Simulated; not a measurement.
Question: At14+, configuration [Xe] 4f14 5d3. All-electron calculation, non-relativistic Kohn-Sham, LB94 model potential, spin-polarised, spherical densities, point nucleus; open shells are filled with parallel spins first (spin-orbit coupling, left out, can overturn this in heavy ions); relativity is left out, which matters for an element this heavy. Program: a radial shooting solver on a logarithmic mesh with Libxc functionals. Some entries of the table are withheld. Estimate them.

orbital,occ.,eigenvalue (Ry),<r^2> (bohr^2)
1s down,1,-6295.042,0.0004226
1s up,1,-6295.040,0.0004226
2s up,1,-1088.480,0.006528
2s down,1,-1088.458,0.006528
2p up,3,-1051.094,0.004801
2p down,3,-1051.083,0.004801
3s up,1,-279.8830,0.03982
3s down,1,-279.8755,0.03982
3p up,3,-261.7890,0.03647
3p down,3,-261.7760,0.03647
3d up,5,-227.9125,0.02782
3d down,5,-227.8847,0.02783
4s up,1,-80.05404,0.1853
4s down,1,-80.03160,0.1855
4p up,3,-71.95552,0.1877
4p down,3,-71.93419,0.1879
4d up,5,-56.93400,0.1907
4d down,5,-56.91570,0.1910
4f up,7,-36.39481,0.1916
4f down,7,-36.38505,0.1919
5s up,1,-29.62074,0.7848
5s down,1,-29.58643,0.7802
5p up,3,-26.57724,0.8559
5p down,3,-26.52889,0.8505
5d up,3,(1),1.041
5d down,0,(2),1.034

Answer: 
(1) 5d up eigenvalue (Ry): -21.27146
(2) 5d down eigenvalue (Ry): -21.19788

Cost: the calculation behind this needed 0.37 s of wall time on one thread (processor not recorded).
